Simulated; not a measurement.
Reactions of `C[CH2][Ge]([F])([F])[F]`.

Computed with an electronic-structure code on PBE0-D4/def2-TZVP structures; ΔE is electronic, products minus reactants. CBS: MP2 limit from def2 TZ/QZ plus the TZ coupled-cluster correction, frozen cores. This one scheme is used for every species. Functionals use def2-TZVPP. Triplets are unrestricted, without spin–orbit coupling. For Ge outer-core shells are correlated without core-valence functions, which leaves a few kJ/mol of doubt a bond. Scalar relativity is left out up to krypton. One conformer a species, not always the lowest. Close contacts that the SMILES don't draw, and that count in the energies: Ge···O 2.15 Å in `CC(=O)[O][Ge]([F])([F])[F]`.

| reaction | PBE-D4 (eV) | MP2/CBS(def2) (eV) | CCSD/CBS(def2) (eV) | CCSD(T)/CBS(def2) (eV) |
| --- | --- | --- | --- | --- |
| `C[CH2][Ge]([F])([F])[F]` + `CNC` → `C[N](C)[Ge]([F])([F])[F]` + `CC` | -0.10 | -0.18 | -0.17 | -0.17 |
| `C[CH2][Ge]([F])([F])[F]` + `OBO` → `CCOBO` + `[F][GeH]([F])[F]` | 0.89 | 1.02 | 0.95 | 0.96 |
| `C[CH2][Ge]([F])([F])[F]` + CH₃SH → `C[S][Ge]([F])([F])[F]` + `CC` | -0.48 | -0.42 | -0.38 | -0.40 |
| `C[CH2][Ge]([F])([F])[F]` → `[CH3][Ge]([F])([F])[F]` + `[CH2]` (triplet) | 4.50 | 4.56 | 4.32 | 4.43 |
| `C[CH2][Ge]([F])([F])[F]` + `SS` → `CCSS` + `[F][GeH]([F])[F]` | 0.35 | 0.38 | 0.45 | 0.42 |
| `C[CH2][Ge]([F])([F])[F]` → F₂ + `C[CH2][Ge][F]` | 7.74 | 8.80 | 8.45 | 8.35 |
| `C[CH2][Ge]([F])([F])[F]` → `[F][GeH]([F])[F]` + `C=C` | 1.68 | 1.75 | 1.62 | 1.63 |
| `C[CH2][Ge]([F])([F])[F]` + `CC(C)C` → `CC(C)(C)[CH2][Ge]([F])([F])[F]` + CH₄ | -0.18 | -0.26 | -0.17 | -0.22 |
| `C[CH2][Ge]([F])([F])[F]` + `CC(=O)O` → `CC(=O)[O][Ge]([F])([F])[F]` + `CC` | -0.13 | -0.13 | -0.11 | -0.14 |
| `C[CH2][Ge]([F])([F])[F]` → `[F][Ge][F]` + `CCF` | 1.65 | 2.11 | 1.92 | 1.94 |

Largest T1 diagnostic: 0.015, for `[F][Ge][F]`.

Wall times of runs on species here (2 to 20 atoms): PBE-D4/def2-TZVPP single point (23 runs), 0.3 to 11 s each on 2 to 4 threads, plus one NVIDIA H100 GPU for 3 of the runs; PBE0-D4/def2-TZVP vibrational analysis (20 runs), 1.4 s to 4.5 min each on 2 to 4 threads, plus one NVIDIA H100 GPU for 2 of the runs. They ran on various AMD EPYC, Arm Neoverse and Intel Xeon processors (where recorded). Some hosts and some GPUs were shared, and the program was a development build.
